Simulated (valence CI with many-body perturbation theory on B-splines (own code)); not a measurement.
Basis-set convergence for No XC

Computed by configuration interaction combined with many-body perturbation theory (CI+MBPT): three valence electrons over a frozen Dirac-Fock core [Ne], a basis of 9 s, 9 p, 8 d, 6 f, 3 g, 1 h functions for each j, with the one-electron correlation potential Σ1 (screened to all orders), the two-electron term Σ2, the three-electron term Σ3, Breit, model QED; selected single and double excitations, second order for the rest, scaled by the run's own slope (own B-spline code, finite nucleus).

No measured spectrum was set against this ion. As an estimate, large intervals hold to a few tenths of a per cent, small ones and those within an open d or f shell to about a per cent.

The reference run has the lowest level (3s^2 3p1/2) J=1/2 and an ionisation energy of 15176.6 eV. Its largest variational space holds 8372 state functions.

Levels are named by their leading jj configuration (3d3/2^4 stands for four electrons in 3d with j = 3/2), which in mixed levels can hold well under half, so a name can repeat and another be missing. Letters in brackets count levels of one name in rising energy.

Changed runs:
A. basis 6 s, 6 p, 5 d, 3 f, 1 g
B. basis 5 s, 5 p, 4 d, 2 f

Excitation energies of the reference run in cm⁻¹, and shifts in cm⁻¹:

| Level | Reference | A | B |
| --- | --- | --- | --- |
| (3s 3p1/2^2) J=1/2 | 2344450 | -77 | -167 |
| (3s^2 3p3/2) J=3/2 | 14545100 | -25 | -137 |
| (3s 3p1/2 3p3/2) J=3/2 [a] | 16483700 | -227 | -790 |
| (3s 3p1/2 3p3/2) J=5/2 | 16715900 | +20 | -171 |
| (3s 3p1/2 3p3/2) J=3/2 [b] | 16889500 | -8.8 | -195 |
| (3s 3p1/2 3p3/2) J=1/2 | 17086200 | +9.2 | -33 |
| (3s^2 3d3/2) J=3/2 | 17481300 | +307 | +913 |
| (3s 3p1/2 3d3/2) J=3/2 [a] | 19014600 | -131 | -567 |
| (3s 3p1/2 3d3/2) J=5/2 | 19265700 | +154 | +138 |
| (3p1/2^2 3p3/2) J=3/2 | 19284400 | -86 | -290 |
| (3s 3p1/2 3d3/2) J=1/2 | 19624600 | +245 | +479 |
| (3s 3p1/2 3d3/2) J=3/2 [b] | 19803300 | +242 | +776 |
| Ionisation energy (eV) | 15176.6 | -0.021 | -0.088 |

Time and hardware: 3 timed runs behind this needed 7.3 to 13 s of wall time each, on one thread of Arm Neoverse V2. The hosts were shared with other jobs, which can slow a run.
